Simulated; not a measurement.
Isolated molecules relaxed with PBE0-D4/def2-TZVP; ΔE leaves out vibrations. CCSD(T)/CBS is the MP2 limit (def2-TZVPP, def2-QZVPP) plus CCSD(T) − MP2 in def2-TZVPP, frozen cores. This one scheme is used for every species. DFT in def2-TZVPP. B3LYP here is the variant with VWN-RPA as its local correlation; programs differ in this. Each species was taken in one conformer, which may not be the lowest.

`C=CC(=N)F` + `BO` → `BOC=C` + `N=CF`  (substitution at a C–C bond)

```tsv
level	ΔE (kJ/mol)	difference from CCSD(T)/CBS
B3LYP-D4	64.7	-4.7
r2SCANh-D4	69.8	0.4
r2SCAN0-D4	69.7	0.3
PBE-QIDH	69.8	0.4
PBE	65.0	-4.4
BLYP	61.0	-8.4
PBE0	66.6	-2.8
B3LYP	62.9	-6.5
r2SCAN0	69.4	0.0
LC-ωPBE	64.0	-5.4
RPA@PBE/def2-TZVPP	65.6	-3.8
MP2/def2-SVP	77.3	7.9
HF/def2-TZVPP	60.8	-8.6
MP2/def2-TZVPP	73.2	3.8
CCSD/def2-TZVPP	67.1	-2.3
CCSD/CBS(def2)	67.9	-1.5
CCSD(T)/CBS	69.4	0
```

(1) What do rigid-rotor, harmonic-oscillator terms from PBE0-D4/def2-TZVP frequencies (298.15 K, 1 bar) make of the CCSD(T)/CBS value? (Estimate.)

Largest T1 diagnostic among the species: 0.014.

Results:

(1) The calculation gave: ΔZPE = -1.4 kJ/mol, ΔH = +67.9 kJ/mol, ΔS = 6 J/(mol·K), ΔG = +66.2 kJ/mol.

From BLYP to BHLYP (50 % exact exchange), in def2-TZVPP and without D4, ΔE moves by +3.1 kJ/mol. In def2-TZVPP, CCSD(T) changes the Hartree–Fock value by +7.9 kJ/mol (the triples alone add +1.5 kJ/mol) and MP2 changes it by +12.5 kJ/mol. Leaving LDA and LC-ωPBE aside and taking each functional with its dispersion term where it has one, the values, not all of them listed here, spread over 8.0 kJ/mol, from CAM-B3LYP-D4 to B97M-V.

CCSD(T)/CBS has its own doubt, a few kJ/mol and more with outer-core shells, so smaller differences from it don't rank the levels.

Wall times of runs on species here (5 to 9 atoms): CCSD(T)/def2-SVP single point (4 runs), 0.3 to 6 s each on 2 to 4 threads; B3LYP-D4/def2-TZVPP single point (4 runs), 0.85 to 5.5 s each on 2 to 4 threads; PBE0-D4/def2-TZVP relaxation (4 runs), 3.9 to 25 s each on 2 to 4 threads; CCSD(T)/def2-QZVPP single point (2 runs), 37 s to 5.7 min each on 2 threads. They ran on AMD EPYC 7R32 or Arm Neoverse V2 (where recorded). Some hosts were shared, and the program was a development build.
